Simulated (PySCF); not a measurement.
# Structure from NMR data

The spectra below were simulated for a compound C5H8N2Si.

1H NMR (300 MHz, computed): δ 7.94 (m, 1H), 7.14 (m, 1H), 6.74 (m, 1H), 6.18 (m, 1H), 5.49 (m, 1H), 5.02 (s, 3H).

13C{1H} NMR (computed): δ 144.6 (CH), 139.9 (C), 136.0 (CH), 130.5 (CH), 117.1 (CH2).

Averaged over atoms made equivalent by symmetry, fast rotation or ring inversion, relativity neglected, isolated molecule, a single conformation. Structure optimised with GFN2-xTB; shielding tensors at PBE0/pcSseg-1 (GIAO); PySCF 2.14.0 with density-fitted response routines.

Scale: 1H, 13C vs TMS (reference shieldings calculated alike).

Q: Which candidate is it?
A. C=Cc1cncn1[SiH3]
B. C=Cc1cnn([SiH3])c1
C. C=N[SiH2]n1cccc1

A: A. 

- The formula gives 4 degrees of unsaturation (1 ring in the answer).
- 5 carbon signals for 5 carbons: no two carbons are equivalent.
- Carbon types of the structure: 1 × C, 3 × CH, 1 × CH2, leaving 3 H on heteroatoms.
- δC 144.6: aromatic CH between two ring heteroatoms.
- δC 139.9: substituted aromatic carbon next to a ring nitrogen.
- δC 136.0: aromatic CH next to a ring nitrogen.
- δC 130.5: alkene CH; the olefinic region.
- δC 117.1: terminal =CH2 carbon; as expected for a trigonal carbon in a double bond.

The others: C=N[SiH2]n1cccc1 would give 3 carbon signals, not 5; C=Cc1cnn([SiH3])c1 has carbons computed at 150.1, 136.4, 135.1, 128.3, 116.8.

Shifts are as computed. Against solution values, carbons near 30 ppm lie about +3 ppm off and those near 130 ppm about +5 ppm. Of 1309 compounds with measured shifts, 239 miss one by over three times the rms of a fit or turn the order of signals round; such compounds aren't used in these exercises. No couplings were computed; multiplicities are counted from neighbouring protons, with m where these are inequivalent, close in shift, in a saturated or five-membered ring or joined by F or P, and br s for small geminal =CH2 splittings.

Cost: 3 timed runs behind this (PBE0/pcSseg-1 NMR shielding; inputs of 16 atoms) needed 19 to 49 s of wall time each, on one thread of various Arm Neoverse and Intel Xeon processors. The hosts were shared with other jobs.
